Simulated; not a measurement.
The same substitution along the group B, Al, In.

Program: an electronic-structure code. Geometries: PBE0-D4/def2-TZVP. ΔE: electronic, gas phase. CCSD(T)/CBS is the MP2 limit (def2-TZVPP, def2-QZVPP) plus CCSD(T) − MP2 in def2-TZVPP, frozen cores. This one scheme is used for every species. DFT in def2-TZVPP. def2 core potentials past Kr. For In outer-core shells are correlated without core-valence functions, which leaves a few kJ/mol of doubt a bond. One conformer a species, not always the lowest.

```tsv
reaction	CCSD(T)/CBS(def2) (kJ/mol)
`CCBO` + `[SiH3]SS` → `CCSS[SiH3]` + `BO`	?
`C[CH2][AlH][OH]` + `[SiH3]SS` → `CCSS[SiH3]` + `[OH][AlH2]`	15
`C[CH2][InH][OH]` + `[SiH3]SS` → `CCSS[SiH3]` + `[OH][InH2]`	3
```

(1) Fill in the missing values. (Estimate.)

Largest T1 diagnostic: 0.017, for `[OH][InH2]`.

## Answers

(1) Computed: `CCBO` + `[SiH3]SS` → `CCSS[SiH3]` + `BO`: +25.8 kJ/mol.

Wall-clock times of runs on species here: PBE0-D4/def2-TZVP vibrational analysis (8 runs), 13 s to 9.5 min each. They ran on 2 to 4 threads of various AMD EPYC, Arm Neoverse and Intel Xeon processors (where recorded). Some shared hosts; development build.
